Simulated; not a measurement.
CH₆AsCuS⁺, that is Cu(AsH3)(SMe) with one electron fewer. Total charge 1; doublet. Geometry PBE0-D4/def2-SVP; atoms count from 1.

```xyz
10

Cu    0.305   -0.170    0.680
As    2.580    0.397    0.558
H     3.403   -0.264   -0.512
H     3.432    0.122    1.765
H     2.922    1.839    0.308
S    -1.810   -0.734    0.889
C    -2.594   -0.357   -0.680
H    -2.484    0.718   -0.898
H    -3.656   -0.627   -0.624
H    -2.098   -0.922   -1.486
```

Estimate the Mulliken populations from the PBE0/def2-TZVP orbitals of the program.


| atom | charge (e) | spin (α − β) | d electrons |
| --- | --- | --- | --- |
| Cu1 | 0.01 | 0.05 | 9.83 |
| As2 | 0.09 | 0.00 | – |
| H3 | 0.16 | 0.00 | – |
| H4 | 0.16 | 0.00 | – |
| H5 | 0.16 | 0.00 | – |
| S6 | 0.18 | 0.92 | – |
| C7 | -0.34 | -0.03 | – |
| H8 | 0.19 | 0.03 | – |
| H9 | 0.20 | 0.00 | – |
| H10 | 0.19 | 0.03 | – |
Mulliken values depend strongly on the basis.

Where does the spin sit?

Summed by element: Cu 0.05, As 0.00, H 0.07, S 0.92, C -0.03, of 1 unpaired in all. Largest on single atoms: S6 0.92, Cu1 0.05, H8 0.03.

And the Mayer bond orders between heavy atoms (over 0.3)?

Cu1–As2 0.82 (2.35 Å); Cu1–S6 0.89 (2.20 Å); S6–C7 1.00 (1.79 Å).
